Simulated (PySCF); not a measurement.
A series of related molecules.

All values: PBE0/pcSseg-1 (PySCF) at GFN2-xTB geometries, gas phase, one conformer each.

Question: Rank by dipole moment, highest first.
A. `[CH3:1][SiH2:2][Si@H:3]([NH2:4])[C:5]([F:6])([F:7])[F:8]` with C1–Si2–Si3–N4 49°, Si2–Si3–N4–H 61° and -153°
B. `[CH3:1][SiH2:2][Si@@H:3]([S:4][CH3:5])[C:6]([F:7])([F:8])[F:9]` with C1–Si2–Si3–S4 164°, Si2–Si3–S4–C5 154°
C. `[CH3:1][SiH2:2][Si@@H:3]([O:4][CH:5]=[O:6])[C:7]([F:8])([F:9])[F:10]` with C1–Si2–Si3–O4 99°, Si2–Si3–O4–C5 -49°, Si3–O4–C5–O6 2°
D. `[CH3:1][CH2:2][CH2:3][Si@@H:4]([SiH2:5][CH3:6])[C:7]([F:8])([F:9])[F:10]` with C1–C2–C3–Si4 -178°, C2–C3–Si4–Si5 -179°, C3–Si4–Si5–C6 176°
E. `[CH3:1][SiH2:2][Si@@H:3]([PH2:4])[C:5]([F:6])([F:7])[F:8]` with C1–Si2–Si3–P4 65°, Si2–Si3–P4–H -51° and 42°
F. `[CH3:1][SiH2:2][SiH2:3][C:4]([F:5])([F:6])[F:7]` with C1–Si2–Si3–C4 -59°

Answer: E (3.82 D), A (3.16 D), F (2.74 D), D (2.51 D), C (1.94 D), B (1.59 D).

Question: Rank by the highest Hirshfeld charge on any atom, lowest value first.
A. `C[SiH2][Si@@H](OC=O)C(F)(F)F`
B. `FC(F)([Si@@H](C[SiH3])[SiH2]C)F`
C. `C[SiH2][Si@H](N)C(F)(F)F`
D. `C[SiH2][Si@@H](P)C(F)(F)F`

Answer: D (+0.261 e), C (+0.289 e), B (+0.307 e), A (+0.321 e).

Question: Rank by the lowest Hirshfeld charge on any atom, lowest value first.
A. `FC([Si@H]([SiH2]C)N)(F)F`
B. `C[SiH2][Si@@H](P)C(F)(F)F`
C. `C[SiH2][Si@@H](OC=O)C(F)(F)F`
D. `[SiH2]([Si@@H](C(F)(F)F)C[SiH3])C`

Answer: A (-0.316 e), D (-0.246 e), C (-0.230 e), B (-0.210 e).

All values together:

```csv
SMILES,change,formula,μ (D),HOMO (eV),LUMO (eV),lowest IAO charge (e),highest IAO charge (e),lowest Hirshfeld charge (e),highest Hirshfeld charge (e)
C[SiH2][SiH2]C(F)(F)F,parent,C2H7F3Si2,2.74,-8.84,-0.47,-0.700 (C),+0.565 (C),-0.205 (C),+0.266 (Si)
C[SiH2][Si@H](C(C)C)C(F)(F)F,H on Si replaced by iPr,C5H13F3Si2,2.66,-8.27,-0.29,-0.699 (C),+0.562 (C),-0.207 (C),+0.255 (Si)
CCC[Si@@H]([SiH2]C)C(F)(F)F,H on Si replaced by nPr,C5H13F3Si2,2.51,-8.30,-0.17,-0.701 (C),+0.559 (Si/C),-0.209 (C),+0.257 (Si)
C[SiH2][Si@@H](P)C(F)(F)F,H on Si replaced by PH2,C2H8F3PSi2,3.82,-7.76,-0.94,-0.705 (C),+0.567 (C),-0.210 (C),+0.261 (Si)
C[SiH2][Si@@H](OC=O)C(F)(F)F,H on Si replaced by OCHO,C3H7F3O2Si2,1.94,-8.74,-0.93,-0.703 (C),+0.783 (Si),-0.230 (O),+0.321 (Si)
C[SiH2][Si@@H](SC)C(F)(F)F,H on Si replaced by SCH3,C3H9F3SSi2,1.59,-7.09,-0.65,-0.705 (C),+0.555 (C),-0.207 (C),+0.269 (Si)
C[SiH2][Si@H](N)C(F)(F)F,H on Si replaced by NH2,C2H8F3NSi2,3.16,-7.65,-0.41,-0.843 (N),+0.729 (Si),-0.316 (N),+0.289 (Si)
C[SiH2][Si@H](C[SiH3])C(F)(F)F,H on Si replaced by CH2SiH3,C3H11F3Si3,2.60,-8.59,-0.42,-0.810 (C),+0.605 (Si),-0.246 (C),+0.307 (Si)
```

Conformers: `[CH3:1][SiH2:2][SiH2:3][C:4]([F:5])([F:6])[F:7]` with C1–Si2–Si3–C4 -59°; `[CH3:1][SiH2:2][Si@H:3]([CH:4]([CH3:5])[CH3:6])[C:7]([F:8])([F:9])[F:10]` with C1–Si2–Si3–C4 72°, Si2–Si3–C4–C5 60°; `[CH3:1][CH2:2][CH2:3][Si@@H:4]([SiH2:5][CH3:6])[C:7]([F:8])([F:9])[F:10]` with C1–C2–C3–Si4 -178°, C2–C3–Si4–Si5 -179°, C3–Si4–Si5–C6 176°; `[CH3:1][SiH2:2][Si@@H:3]([PH2:4])[C:5]([F:6])([F:7])[F:8]` with C1–Si2–Si3–P4 65°, Si2–Si3–P4–H -51° and 42°; `[CH3:1][SiH2:2][Si@@H:3]([O:4][CH:5]=[O:6])[C:7]([F:8])([F:9])[F:10]` with C1–Si2–Si3–O4 99°, Si2–Si3–O4–C5 -49°, Si3–O4–C5–O6 2°; `[CH3:1][SiH2:2][Si@@H:3]([S:4][CH3:5])[C:6]([F:7])([F:8])[F:9]` with C1–Si2–Si3–S4 164°, Si2–Si3–S4–C5 154°; `[CH3:1][SiH2:2][Si@H:3]([NH2:4])[C:5]([F:6])([F:7])[F:8]` with C1–Si2–Si3–N4 49°, Si2–Si3–N4–H 61° and -153°; `[CH3:1][SiH2:2][Si@H:3]([CH2:4][SiH3:5])[C:6]([F:7])([F:8])[F:9]` with C1–Si2–Si3–C4 177°, Si2–Si3–C4–Si5 -62°.

Q: Give the shifts from the parent, `C[SiH2][SiH2]C(F)(F)F`.

A: 
```
                        SMILES  change in μ (D)  change in HOMO (eV)  change in LUMO (eV)
  C[SiH2][Si@H](C(C)C)C(F)(F)F            -0.08                +0.57                +0.18
   CCC[Si@@H]([SiH2]C)C(F)(F)F            -0.23                +0.54                +0.30
     C[SiH2][Si@@H](P)C(F)(F)F            +1.08                +1.08                -0.47
  C[SiH2][Si@@H](OC=O)C(F)(F)F            -0.80                +0.10                -0.46
    C[SiH2][Si@@H](SC)C(F)(F)F            -1.15                +1.75                -0.18
      C[SiH2][Si@H](N)C(F)(F)F            +0.42                +1.19                +0.06
C[SiH2][Si@H](C[SiH3])C(F)(F)F            -0.14                +0.25                +0.05
```

Timing: 8 timed runs behind this (PBE0/pcSseg-1 NMR shielding; inputs of 14 to 23 atoms) needed 45 s to 2.8 min of wall time each (median 1.9 min), on one thread of various Arm Neoverse and Intel Xeon processors. The hosts were shared with other jobs, which can slow a run.
